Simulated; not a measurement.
A set of 12 reactions (ligand exchange), with CCSD(T)/CBS values in kJ/mol:

```csv
reaction,ΔE
`B[CH2][Al]([CH3])[SiH3]` + `N[SiH2][SiH2]Cl` → `[SiH3]N[SiH2][SiH2]Cl` + `B[CH2][AlH][CH3]`,-46.1
`CSB[SiH2]O` + H₂S → `CSBS` + `O[SiH3]`,-83.1
`CSB[SiH2]O` + H₂Te → `CSB[TeH]` + `O[SiH3]`,-73.5
`OB(O[SiH3])O[SiH3]` + `O[SiH3]` → `[SiH3]OB(O[SiH3])O[SiH3]` + H₂O,-8.2
`C[CH2][InH][SH]` + HCl → `C[CH2][InH][Cl]` + H₂S,-32.9
`N[SiH2][GeH2][OH]` + `[AlH2][SH]` → `N[SiH2][S][AlH2]` + `[OH][GeH3]`,-63.0
`CC[Si](O)(F)F` + HCl → `CC[Si](F)(F)Cl` + H₂O,13.0
`OB(O[SiH3])O[SiH3]` + HCl → `OB(Cl)O[SiH3]` + `O[SiH3]`,46.7
`C=[CH][Ga]([CH3])[Cl]` + H₂Se → `[CH3][Ga]([Cl])[SeH]` + `C=C`,-107.2
`OB(O[SiH3])O[SiH3]` + `[OH][InH][Cl]` → `[SiH3][O][InH][Cl]` + `OB(O)O[SiH3]`,-12.4
`[NH2][Hf]([OH])([OH])[F]` + H–F → `[OH][Hf]([OH])([F])[F]` + NH₃,-115.5
`C[Si](C)(C)[CH2][In]([Cl])[Cl]` + `[OH][In]([Cl])[Cl]` → `C[Si](C)(C)[O][In]([Cl])[Cl]` + `[CH3][In]([Cl])[Cl]`,-101.2
```

Isolated molecules relaxed with PBE0-D4/def2-TZVP; ΔE leaves out vibrations. CCSD(T)/CBS adds triple-zeta CCSD(T) − MP2 to the extrapolated MP2 energy (def2 sets, frozen cores). This one scheme is used for every species. Functionals use def2-TZVPP. B3LYP here is the variant with VWN-RPA as its local correlation; programs differ in this. HSE06 is defined as in plane-wave codes. Elements past krypton have def2 core potentials. For Ga, Ge, Hf, In, Se, Te outer-core shells are correlated without core-valence functions, which leaves a few kJ/mol of doubt a bond. Scalar relativity is left out up to krypton. One conformer a species, not always the lowest.

Q: Give the mean, mean absolute and largest difference (level minus CCSD(T)/CBS, kJ/mol) for: LDA (SPW92), revPBE-D4, B3LYP-D4, r2SCANh-D4, CAM-B3LYP-D4, B2PLYP, PBE-QIDH, PBE0, r2SCANh, HSE06, HF/def2-SVP, MP2/def2-QZVPP, HF/CBS(def2), MP2/CBS(def2). (Estimate.)

A: The calculation gave: 
| level | mean | mean absolute | largest |
| --- | --- | --- | --- |
| LDA (SPW92) | 5.9 | 7.0 | 16.8 |
| revPBE-D4 | 2.8 | 7.0 | 15.1 |
| B3LYP-D4 | 0.1 | 3.4 | -9.3 |
| r2SCANh-D4 | -0.7 | 3.7 | -11.0 |
| CAM-B3LYP-D4 | 0.0 | 5.5 | -12.4 |
| B2PLYP | -1.2 | 4.1 | -10.3 |
| PBE-QIDH | -1.1 | 2.7 | 5.5 |
| PBE0 | 1.6 | 5.5 | 17.6 |
| r2SCANh | -0.9 | 4.4 | -11.9 |
| HSE06 | 1.6 | 5.5 | 17.7 |
| HF/def2-SVP | -6.4 | 12.2 | -26.4 |
| MP2/def2-QZVPP | -3.5 | 4.4 | -12.4 |
| HF/CBS(def2) | -6.4 | 11.4 | -30.1 |
| MP2/CBS(def2) | -3.8 | 5.0 | -13.7 |

The largest T1 diagnostic in the set is 0.016, for `[OH][Hf]([OH])([F])[F]` (customary mark 0.02).

CCSD(T)/CBS is a level of theory with its own doubt, and the functionals carry their triple-zeta basis error, so these figures describe this set and don't rank the functionals.

Wall times of runs on species here (2 to 19 atoms): revPBE-D4/def2-TZVPP single point (38 runs), 0.15 to 5.5 s each on 2 to 4 threads, plus one NVIDIA H100 GPU for 3 of the runs; CCSD(T)/def2-SVP single point (38 runs), 0.1 to 12 s each on 2 to 4 threads, plus one NVIDIA H100 GPU for 3 of the runs; CCSD(T)/def2-QZVPP single point (10 runs), 0.75 to 59 s each on 2 to 4 threads, plus one NVIDIA H100 GPU for one of the runs; PBE0-D4/def2-TZVP vibrational analysis (36 runs), 0.8 s to 4 min each on 2 to 4 threads, plus one NVIDIA H100 GPU for one of the runs. They ran on various AMD EPYC, Arm Neoverse and Intel Xeon processors (where recorded). Some hosts and some GPUs were shared, and the program was a development build.
